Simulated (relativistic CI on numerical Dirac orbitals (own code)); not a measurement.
**Forbidden transitions in Th¹⁶⁺**

These numbers are calculated, not measured: Dirac-Coulomb-Breit CI, orbitals from a KLI potential per configuration, model QED, unscaled Slater integrals (own radial code, finite nucleus).

Configurations in the expansion (outside the closed core [Kr] 4d10 4f14): 5s2 5p6 5d6, 5s2 5p6 5d5 5f, 5s2 5p5 5d7, 5s2 5p6 5d5 6s, 5s2 5p6 5d5 5g, 5s2 5p6 5d5 6p, 5s 5p6 5d7, 5s2 5p5 5d6 5f, 5s2 5p6 5d4 5f 6s, 5s2 5p6 5d4 6s 6p, 5s2 5p5 5d6 5g, 5s 5p6 5d6 5f, 5s2 5p6 5d5 7s, 5s2 5p6 5d5 8s, 5s2 5p6 5d4 6s2, 5s2 5p6 5d3 5f 6s2, 5s2 5p6 5d3 5g 6s2, 5s2 5p6 5d3 6s2 6p, 5p6 5d8, 5p5 5d9, 5s 5p6 5d5 6s2, 5s 5p6 5d4 5f 6s2, 5s 5p6 5d4 5g 6s2, 5s 5p6 5d4 6s2 6p. Double excitations out of closed p, d and f shells are left out; levels of such configurations are missing from the list, as are those of other unlisted configurations, and high levels can miss mixing partners. These lack a partner that the ground configuration has and come out too high: 5s2 5p5 5d6 5f, 5s2 5p5 5d6 5g.

| λ vac (Å) | Lower | Upper | Type | A (s⁻¹) | log gf |
| --- | --- | --- | --- | --- | --- |
| 757.83 | 5s2 5p6 5d6 3G_3 [10] | 5s2 5p6 5d6 1D_2 [29] | M1 | 1.30e+03 | -6.25 |
| 763.23 | 5s2 5p6 5d6 5D_3 [4] | 5s2 5p6 5d6 3F_4 [27] | M1 | 6.91e+02 | -6.26 |
| 787.64 | 5s2 5p6 5d6 5D_3 [4] | 5s2 5p6 5d6 3F_2 [26] | M1 | 1.02e+03 | -6.33 |
| 793.76 | 5s2 5p6 5d6 5D_4 [1] | 5s2 5p6 5d6 3F_4 [18] | M1 | 3.59e+02 | -6.52 |
| 802.44 | 5s2 5p6 5d6 5D_4 [5] | 5s2 5p6 5d6 3F_4 [27] | M1 | 1.29e+03 | -5.95 |
| 898.95 | 5s2 5p6 5d6 3P_1 [13] | 5s2 5p6 5d6 1D_2 [29] | M1 | 1.69e+03 | -5.99 |
| 901.68 | 5s2 5p6 5d6 5D_4 [1] | 5s2 5p6 5d6 3F_3 [15] | M1 | 1.11e+03 | -6.02 |
| 944.57 | 5s2 5p6 5d6 5D_3 [4] | 5s2 5p6 5d6 1D_2 [25] | M1 | 1.22e+03 | -6.09 |
| 1024.7 | 5s2 5p6 5d6 3P_2 [2] | 5s2 5p6 5d6 3F_3 [15] | M1 | 8.11e+02 | -6.05 |
| 1089.6 | 5s2 5p6 5d6 5D_1 [6] | 5s2 5p6 5d6 3P_1 [23] | M1 | 2.54e+03 | -5.87 |
| 1105.3 | 5s2 5p6 5d6 3D_2 [12] | 5s2 5p6 5d6 3P_1 [28] | M1 | 4.44e+03 | -5.61 |
| 1160.5 | 5s2 5p6 5d6 5D_4 [5] | 5s2 5p6 5d6 3G_3 [22] | M1 | 7.74e+02 | -5.96 |
| 1177.1 | 5s2 5p6 5d6 3G_5 [7] | 5s2 5p6 5d6 1G_4 [24] | M1 | 3.21e+03 | -5.22 |
| 1206.6 | 5s2 5p6 5d6 5D_3 [4] | 5s2 5p6 5d6 3D_3 [20] | M1 | 3.49e+03 | -5.27 |
| 1213.1 | 5s2 5p6 5d6 5D_4 [1] | 5s2 5p6 5d6 3G_3 [10] | M1 | 1.92e+03 | -5.53 |
| 1307.6 | 5s2 5p6 5d6 5D_4 [5] | 5s2 5p6 5d6 3D_3 [20] | M1 | 2.87e+03 | -5.29 |
| 1313.3 | 5s2 5p6 5d6 3G_4 [14] | 5s2 5p6 5d6 3F_4 [27] | M1 | 1.67e+03 | -5.41 |
| 1329.9 | 5s2 5p6 5d6 3P_2 [16] | 5s2 5p6 5d6 3P_1 [28] | M1 | 1.33e+04 | -4.98 |
| 1330.1 | 5s2 5p6 5d6 3D_2 [12] | 5s2 5p6 5d6 3F_2 [26] | M1 | 2.81e+03 | -5.43 |
| 1336.6 | 5s2 5p6 5d6 3F_2 [9] | 5s2 5p6 5d6 1D_2 [25] | M1 | 2.44e+03 | -5.49 |
| 1363.5 | 5s2 5p6 5d6 3P_1 [13] | 5s2 5p6 5d6 3F_2 [26] | M1 | 1.57e+03 | -5.66 |
| 1370.6 | 5s2 5p6 5d6 3G_3 [10] | 5s2 5p6 5d6 1D_2 [25] | M1 | 1.35e+03 | -5.72 |
| 1397.8 | 5s2 5p6 5d6 3G_3 [10] | 5s2 5p6 5d6 1G_4 [24] | M1 | 9.05e+02 | -5.62 |
| 1427.4 | 5s2 5p6 5d6 5D_4 [5] | 5s2 5p6 5d6 3F_4 [18] | M1 | 6.79e+03 | -4.73 |
| 1428.1 | 5s2 5p6 5d6 3G_5 [7] | 5s2 5p6 5d6 1I_6 [21] | M1 | 9.57e+02 | -5.42 |
| 1435.9 | 5s2 5p6 5d6 3F_3 [15] | 5s2 5p6 5d6 3F_4 [27] | M1 | 2.23e+03 | -5.21 |
| 1436.1 | 5s2 5p6 5d6 3H_6 [8] | 5s2 5p6 5d6 1I_6 [21] | M1 | 2.20e+03 | -5.05 |
| 1443.7 | 5s2 5p6 5d6 5D_0 [17] | 5s2 5p6 5d6 3P_1 [28] | M1 | 3.66e+03 | -5.46 |
| 1448.9 | 5s2 5p6 5d6 5D_4 [1] | 5s2 5p6 5d6 3G_5 [7] | M1 | 8.03e+02 | -5.56 |
| 1486.7 | 5s2 5p6 5d6 3P_2 [2] | 5s2 5p6 5d6 3F_2 [9] | M1 | 2.79e+03 | -5.33 |
| 1491.3 | 5s2 5p6 5d6 5D_3 [4] | 5s2 5p6 5d6 3P_2 [16] | M1 | 6.19e+03 | -4.99 |
| 1524.8 | 5s2 5p6 5d6 3F_3 [15] | 5s2 5p6 5d6 3F_2 [26] | M1 | 2.40e+03 | -5.38 |
| 1559.6 | 5s2 5p6 5d6 5D_1 [6] | 5s2 5p6 5d6 5D_0 [17] | M1 | 1.12e+04 | -5.39 |
| 1585.8 | 5s2 5p6 5d6 3G_5 [7] | 5s2 5p6 5d6 3H_5 [19] | M1 | 1.37e+03 | -5.25 |
| 1593.0 | 5s2 5p6 5d6 3P_0 [3] | 5s2 5p6 5d6 3P_1 [13] | M1 | 1.52e+03 | -5.76 |
| 1595.6 | 5s2 5p6 5d6 3H_6 [8] | 5s2 5p6 5d6 3H_5 [19] | M1 | 2.65e+03 | -4.95 |
| 1625.5 | 5s2 5p6 5d6 3F_2 [9] | 5s2 5p6 5d6 3G_3 [22] | M1 | 1.38e+03 | -5.42 |
| 1676.1 | 5s2 5p6 5d6 3G_3 [10] | 5s2 5p6 5d6 3G_3 [22] | M1 | 2.12e+03 | -5.20 |
| 1718.5 | 5s2 5p6 5d6 5D_1 [6] | 5s2 5p6 5d6 3P_2 [16] | M1 | 1.63e+03 | -5.44 |
| 1755.5 | 5s2 5p6 5d6 3G_5 [7] | 5s2 5p6 5d6 3F_4 [18] | M1 | 1.39e+03 | -5.24 |
| 1788.1 | 5s2 5p6 5d6 5D_4 [1] | 5s2 5p6 5d6 5D_4 [5] | M1 | 3.69e+03 | -4.80 |
| 1931.3 | 5s2 5p6 5d6 5D_3 [4] | 5s2 5p6 5d6 3D_2 [12] | M1 | 2.06e+03 | -5.24 |
| 2019.2 | 5s2 5p6 5d6 5D_4 [1] | 5s2 5p6 5d6 5D_3 [4] | M1 | 2.77e+03 | -4.93 |
| 2218.2 | 5s2 5p6 5d6 3P_2 [2] | 5s2 5p6 5d6 5D_1 [6] | M1 | 3.33e+03 | -5.13 |
| 2761.3 | 5s2 5p6 5d6 3P_2 [2] | 5s2 5p6 5d6 5D_3 [4] | M1 | 6.11e+02 | -5.31 |

Terms are leading LS components. Brackets give the number of a level in order of energy, since labels repeat. The list gives strong lines, with weight on those to low levels, among the lowest 400 of 10059 levels, so that lines to higher ones, which can be the strongest, are missing. Levels whose partners in the same complex of configurations lie outside the list can be far off, and so can their lines. Rates are taken at the computed energies, electric ones in the length gauge.

At this charge energies of transitions that change n are usually good to better than 1 %, and those within a shell (Δn = 0) to a few per cent. Terms inside the open d or f shell come out 10 to 20 % too wide with unscaled integrals.

LS names give the leading component of a level, which can be under half, so a name can repeat, a term be missing and a line seem to break the LS rules.

The calculation behind this took 15 s of wall time on one thread of Arm Neoverse V1. The host was shared, so the time is rough.
